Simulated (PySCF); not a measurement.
The isolated species `CC#[N]->[Ga]([Cl])([Cl])[Cl]` (Ga(NCMe)Cl3) is ionised with synchrotron light (hν = 3500.0 eV). Calculated photoelectron kinetic energies of its computed core levels, recoil neglected:

```tsv
line	kinetic energy (eV)
1	3294.93
2	3293.27
3	3205.97
4	3205.61
5	3092.71
6	672.34
```

Level of theory: PySCF 2.14.0, delta-SCF UKS SCAN, pcX-2 on the ionised atom, pcseg-1 elsewhere, spin-free X2C.

Question: Which element, shell and site does each line come from? Bonds: Ga1–N2, Ga1–Cl8, Ga1–Cl9, Ga1–Cl10, N2–C3, C3–C4. Hydrogens: H5, H6, H7 on C4.

Answer: Against the vacuum level, binding energy = hν − kinetic energy.

```json
{"line": "1", "binding energy (eV)": "205.07", "level": "Cl 2p3/2", "atoms": "Cl8/Cl9/Cl10", "environment": "chlorine bonded to Ga"}
{"line": "2", "binding energy (eV)": "206.73", "level": "Cl 2p1/2", "atoms": "Cl8/Cl9/Cl10", "environment": "chlorine bonded to Ga"}
{"line": "3", "binding energy (eV)": "294.03", "level": "C 1s", "atoms": "C4", "environment": "carbon bonded to C and 3 H"}
{"line": "4", "binding energy (eV)": "294.39", "level": "C 1s", "atoms": "C3", "environment": "carbon bonded to C and N"}
{"line": "5", "binding energy (eV)": "407.29", "level": "N 1s", "atoms": "N2", "environment": "nitrogen bonded to C and Ga"}
{"line": "6", "binding energy (eV)": "2827.66", "level": "Cl 1s", "atoms": "Cl8/Cl9/Cl10", "environment": "chlorine bonded to Ga"}
```

Question: Where does line 1 move with hν = 1486.6 eV?

Answer: To 1486.6 − 205.07 = 1281.53 eV; every photoline shifts by the change in photon energy, -2013.4 eV.

The listed C 1s values span 0.36 eV, from C4 (bonded to C and 3 H) to C3 (bonded to N and C).

Question: Which photon energy gives electrons from Cl 1s of Cl8/Cl9/Cl10 a kinetic energy of 20 eV, and what is their de Broglie wavelength?

Answer: hν = 2827.66 + 20 = 2847.66 eV, recoil neglected; λ = 12.264 Å/√(E/eV) = 2.74 Å.

Other core shells, valence and Auger electrons aren't listed. Topologically equivalent atoms share the value of their first member; where this conformer doesn't relate them by symmetry, their own values could differ. Spin contamination (⟨S²⟩ against 0.75 for a pure doublet) is marked for C 1s of C3 (0.87), which makes this value less certain. The 2p values add to the ΔSCF energy of one spin-free hole a correction within the shell (spin–orbit coupling, ligand field). 2p1/2 minus 2p3/2 (ligand field included): Cl 1.65 eV. No level of gallium is listed. Geometry: PBE0-D3(BJ)/def2-SVP; no solvent, vibrations or thermal averaging.

The run took 43 s wall on one thread of an Arm Neoverse V1 (shared host), and the process peaked at 0.62 GiB of memory.
